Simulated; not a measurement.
Results of a calculation; reference values are marked as such.
Question: Valence configurations of the nobelium ion No+ (all share [Rn]). Code: a radial shooting solver on a logarithmic mesh with Libxc functionals. Model: Dirac Kohn-Sham, PBE, spin-unpolarised, spherical densities, finite nucleus; open shells fill j = l - 1/2 first; Fermi nuclear charge, rms radius 5.9 fm (estimated from 0.836 A^(1/3) + 0.57 fm). Order these by energy: 5f14 6d1; 5f13 7s2; 5f14 6d0.5 7p0.5; 5f13 6d1 7s1; 5f14 7p1; 5f13 7s1 7p1; 5f14 6d0.5 7s0.5; 5f14 7s0.5 7p0.5; 5f14 7s1; 5f13.5 7s1.5.

Answer: From the lowest, in eV above it: 5f14 7s1 0.000; 5f13.5 7s1.5 1.461; 5f14 6d0.5 7s0.5 1.701; 5f14 7s0.5 7p0.5 1.851; 5f14 6d1 3.436; 5f14 6d0.5 7p0.5 3.515; 5f14 7p1 3.727; 5f13 7s2 4.066; 5f13 6d1 7s1 6.794; 5f13 7s1 7p1 8.299. NIST lists [Rn] 5f14 7s1 as the ground configuration; this level of theory agrees among the configurations tried. The energies are those of spherical spin-averaged densities, not of single terms.

Run times: 10 timed runs behind this took 0.22 to 0.25 s of wall time each (median 0.24 s), on one thread (processor not recorded).
